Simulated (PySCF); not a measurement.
Order these species by their calculated properties.

Each SMILES stands for a single optimised conformer of the isolated species, non-relativistic unless stated. Electronic properties by PySCF.

The conformers computed, where there is a choice (atom-mapped SMILES and torsion angles):
- `[SiH3:1][O:2][C@:3]1([CH2:4][Cl:5])[CH2:6][CH2:7][O:8]1`: Si1–O2–C3–C4 -129°, O2–C3–C4–Cl5 -177°
- `[Cl:1][CH:2]([Cl:3])[C:4]1=[CH:5][SiH2:6][C@H:7]1[Cl:8]`: Cl1–C2–C4–C5 107°
- `[CH3:1][CH2:2][O:3]/[C:4](=[CH:5]/[Cl:6])[O:7][SiH3:8]`: C1–C2–O3–C4 180°, C2–O3–C4–C5 0°, O3–C4–O7–Si8 0°
- `[OH:1][Si:2]([OH:3])([CH2:4][Cl:5])[CH:6]1[CH2:7][CH2:8]1`: O1–Si2–C4–Cl5 173°, O1–Si2–C6–C7 -169°, H–O1–Si2–O3 -45°, H–O3–Si2–O1 -168°
- `[CH2:1]=[N:2][Si@H:3]([SiH3:4])[O:5][C:6](=[O:7])[SiH3:8]`: C1–N2–Si3–Si4 -104°, N2–Si3–O5–C6 118°, Si3–O5–C6–O7 3°
- `[CH3:1][C@@H:2]([C:3]#[N:4])[C@@:5]1([F:6])[S:7][C@@H:8]1[F:9]`: C1–C2–C5–F6 -55°
- `[CH2:1]=[CH:2][O:3][C@@H:4]([CH2:5][Cl:6])[O:7][SiH3:8]`: C1–C2–O3–C4 1°, C2–O3–C4–C5 171°, O3–C4–C5–Cl6 -167°, O3–C4–O7–Si8 174°
- `[CH3:1][SiH2:2][n:3]1[cH:4][n:5][cH:6][c:7]1[F:8]`: C1–Si2–N3–C4 124°
- `[CH3:1][Si@H:2]([PH2:3])[O:4][SiH3:5]`: C1–Si2–O4–Si5 63°, H–P3–Si2–C1 164°, H–P3–Si2–C1 71°
- `[CH3:1][CH2:2][C:3]([CH3:4])([F:5])[F:6]`: C1–C2–C3–C4 58°

The conformers of `[SiH3]O[C@@H]1OCC[C@H]1Cl` aren't listed.

Question: Rank by lowest triplet excitation (Tamm–Dancoff), highest first (TDA wB97X-D/def2-SVPD at GFN2-xTB geometries).
A. `C[C@@H](C#N)[C@@]1(F)S[C@@H]1F`
B. `C=N[Si@H]([SiH3])OC(=O)[SiH3]`
C. `[SiH3]O[C@@H]1OCC[C@H]1Cl`
D. `CCO/C(=C/Cl)O[SiH3]`
E. `ClC(Cl)C1=C[SiH2][C@H]1Cl`
F. `[SiH3]O[C@]1(CCl)CCO1`
G. `O[Si](O)(CCl)C1CC1`

Answer: F (6.99 eV), C (6.88 eV), G (6.23 eV), A (4.85 eV), D (4.48 eV), E (4.23 eV), B (3.47 eV).

Question: Rank by electronic spatial extent ⟨r²⟩ about the centre of nuclear charge, lowest first (wB97X-D/def2-SVPD at GFN2-xTB geometries).
A. `[SiH3]O[C@]1(CCl)CCO1`
B. `Cl[C@H]1C(=C[SiH2]1)C(Cl)Cl`
C. `O(/C(=C/Cl)O[SiH3])CC`
D. `O[Si](O)(CCl)C1CC1`
E. `O([C@H](O[SiH3])CCl)C=C`
F. `F[C@@H]1[C@@]([C@H](C#N)C)(S1)F`

Answer: F (1330 bohr²), D (1452 bohr²), A (1468 bohr²), E (1595 bohr²), C (1817 bohr²), B (2016 bohr²).

Question: Rank by HOMO energy, lowest first (wB97X-D/def2-SVPD at GFN2-xTB geometries).
A. `C=N[Si@H]([SiH3])OC(=O)[SiH3]`
B. `C=CO[C@@H](CCl)O[SiH3]`
C. `CCO/C(=C/Cl)O[SiH3]`
D. `ClC(Cl)C1=C[SiH2][C@H]1Cl`
E. `ClC[Si](O)(C1CC1)O`
F. `O1CC[C@H]([C@@H]1O[SiH3])Cl`

Answer: F (-10.07 eV), D (-9.86 eV), E (-9.52 eV), A (-9.26 eV), B (-9.02 eV), C (-8.08 eV).

Question: Rank by HOMO–LUMO gap, lowest first (wB97X-D/def2-SVPD at GFN2-xTB geometries).
A. `CCO/C(=C/Cl)O[SiH3]`
B. `C=CO[C@@H](CCl)O[SiH3]`
C. `[SiH3]O[C@]1(CCl)CCO1`
D. `O[Si](O)(CCl)C1CC1`
E. `C=N[Si@H]([SiH3])OC(=O)[SiH3]`
F. `C[C@@H](C#N)[C@@]1(F)S[C@@H]1F`
G. `ClC(Cl)C1=C[SiH2][C@H]1Cl`

Answer: E (9.76 eV), A (9.99 eV), G (10.15 eV), F (10.67 eV), B (10.85 eV), D (11.18 eV), C (11.75 eV).

Question: Rank by dipole moment, highest first (wB97X-D/def2-SVPD at GFN2-xTB geometries).
A. `C=CO[C@@H](CCl)O[SiH3]`
B. `C=N[Si@H]([SiH3])OC(=O)[SiH3]`
C. `ClC(Cl)C1=C[SiH2][C@H]1Cl`
D. `O[Si](CCl)(O)C1CC1`
E. `CCO/C(=C/Cl)O[SiH3]`

Answer: E (3.84 D), B (2.74 D), C (2.34 D), D (1.56 D), A (0.55 D).

Give the two extremes of that set in atomic units.

`C=CO[C@@H](CCl)O[SiH3]`: 0.21 au; `CCO/C(=C/Cl)O[SiH3]`: 1.51 au.

Question: Rank by smallest rotational constant, lowest first (GFN2-xTB).
A. `C=CO[C@@H](CCl)O[SiH3]`
B. `n1([SiH2]C)c(cnc1)F`
C. `O[Si](O)(CCl)C1CC1`
D. `[H]/N=C1\CCC1(F)F`
E. `CCC(C)(F)F`
F. `C[Si@H](P)O[SiH3]`

Answer: A (0.710 GHz), C (0.842 GHz), B (1.053 GHz), F (1.103 GHz), D (2.164 GHz), E (2.603 GHz).

Time and hardware: 12 timed runs behind this (inputs of 12 to 17 atoms) took 21 s to 2.2 min of wall time each (median 69 s), on one thread of various Arm Neoverse and Intel Xeon processors (where recorded). Some hosts were shared, so the times are rough.
